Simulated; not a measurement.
`CBOCO` + `NCS` → `CBSCN` + `OCO`  (ligand exchange at a B–O bond)

Calculated with an electronic-structure code (gas phase, PBE0-D4/def2-TZVP geometries, no zero-point term in ΔE). CCSD(T)/CBS adds triple-zeta CCSD(T) − MP2 to the extrapolated MP2 energy (def2 sets, frozen cores). This one scheme is used for every species. Functionals use def2-TZVPP. B3LYP here is the variant with VWN-RPA as its local correlation; programs differ in this. Each species was taken in one conformer, which may not be the lowest.

CCSD(T)/CBS gives +25.8 kJ/mol.

Task: Another level gave +19.9 kJ/mol. Which?
A. B3LYP/def2-TZVPP
B. PBE/def2-TZVPP
C. B3LYP-D4/def2-TZVPP
D. PBE0/def2-TZVPP

Result: D. PBE0 19.9, B3LYP 30.7, PBE 15.3, B3LYP-D4 26.7 kJ/mol.

Largest T1 diagnostic among the species: 0.013.

From PBE to PBE0 (25 % exact exchange), in def2-TZVPP and without D4, ΔE moves by +4.6 kJ/mol. In def2-TZVPP, CCSD(T) changes the Hartree–Fock value by −18.5 kJ/mol (the triples alone add −4.4 kJ/mol) and MP2 changes it by −22.8 kJ/mol.

CCSD(T)/CBS has its own doubt, a few kJ/mol and more with outer-core shells, so smaller differences from it don't rank the levels.

Wall-clock times of runs on species here (7 to 13 atoms): PBE0-D4/def2-TZVPP single point (4 runs), 1 to 2.5 s each; PBE0-D4/def2-TZVP vibrational analysis (2 runs), 53 s to 2.1 min each. They ran on 2 to 4 threads of various AMD EPYC and Arm Neoverse processors. The hosts were shared, so the times are rough. The program was a development build.
